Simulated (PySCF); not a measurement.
A PySCF script (with the pyscf-properties extension) for the NMR shieldings of `[Si@H]1(Br)C=C[SiH2]C1`, C$_{3}$H$_{7}$BrSi$_{2}$, on a GFN2-xTB geometry:

```python
import basis_set_exchange as bse
import numpy as np
from pyscf import gto, dft
from pyscf.prop import nmr

atoms = """
Br    1.455504   -2.627809   -1.098001
Si    0.589122   -1.291637    0.472636
C     1.479435    0.361725    0.432922
C     0.764007    1.403347    0.008996
Si   -1.029830    1.098378   -0.496616
C    -1.158126   -0.751977   -0.028246
H     0.723554   -2.051143    1.710611
H     2.516851    0.466949    0.724077
H     1.210853    2.387734   -0.052460
H    -1.209812    1.313688   -1.934082
H    -1.948953    1.928884    0.287670
H    -1.551383   -1.348480   -0.848571
H    -1.845611   -0.889173    0.803336
"""
names = dict.fromkeys(["Br", "Si", "C", "H"], "pcSseg-1")
basis = {el: gto.basis.parse(bse.get_basis(n, elements=[el], fmt="nwchem")) for el, n in names.items()}
mol = gto.M(atom=atoms, basis=basis, charge=0, verbose=0)
mf = dft.RKS(mol, xc="PBE0")
mf.grids.level = 2
mf.grids.alignment = dft.numint.BLKSIZE   # the property module wants whole blocks of grid points
mf.conv_tol = 1e-9
mf.kernel()

calc = nmr.RKS(mf)   # GIAO
C = mf.mo_coeff
Co = C[:, mf.mo_occ > 0]
resp = mf.gen_response(singlet=True, hermi=2)
def vind(x):   # induced exchange potential for any number of trial vectors
    d = np.einsum("pi,xij,qj->xpq", C, 2 * x.reshape(-1, C.shape[1], Co.shape[1]), Co, optimize=True)
    return np.einsum("xpq,pi,qj->xij", resp(d - d.transpose(0, 2, 1)), C, Co, optimize=True).ravel()
mo1, _ = nmr.rhf.solve_mo1(calc, with_cphf=vind)
sigma = calc.kernel(mo1)
for i, s in enumerate(sigma):   # ppm
    w = np.linalg.eigvalsh((s + s.T) / 2)
    print("%2d %-2s iso %8.1f  s11 %8.1f  s22 %8.1f  s33 %8.1f" % (i, mol.atom_pure_symbol(i), w.mean(), *w))
```

Task: What does it print?

Result: 
```
 0 Br iso   2626.5  s11   2478.6  s22   2584.2  s33   2816.8
 1 Si iso    328.1  s11    274.6  s22    327.6  s33    382.2
 2 C  iso     25.2  s11    -88.0  s22      0.3  s33    163.3
 3 C  iso     26.0  s11    -88.0  s22     -4.2  s33    170.2
 4 Si iso    381.1  s11    312.1  s22    393.0  s33    438.1
 5 C  iso    195.4  s11    178.0  s22    200.6  s33    207.4
 6 H  iso     25.7  s11     21.2  s22     24.0  s33     31.9
 7 H  iso     24.2  s11     22.2  s22     23.9  s33     26.5
 8 H  iso     24.2  s11     22.8  s22     23.8  s33     25.9
 9 H  iso     26.9  s11     23.6  s22     24.6  s33     32.5
10 H  iso     27.0  s11     23.2  s22     24.8  s33     33.1
11 H  iso     31.6  s11     25.8  s22     29.8  s33     39.1
12 H  iso     31.6  s11     25.7  s22     28.2  s33     40.9
```

These numbers come from an equivalent density-fitted implementation of the same equations, which agrees with the script to about 0.01 ppm for H and up to a few tenths of a ppm for heavy atoms, so last digits may differ.

Relativistic effects, spin–orbit coupling among them, are left out; they matter for Br and for the light atoms bonded to it.

Size and cost of the density-fitted run: 175 basis functions, 56 s wall time on 1 thread of an Arm Neoverse N1, shared host; peak memory 0.84 GiB.
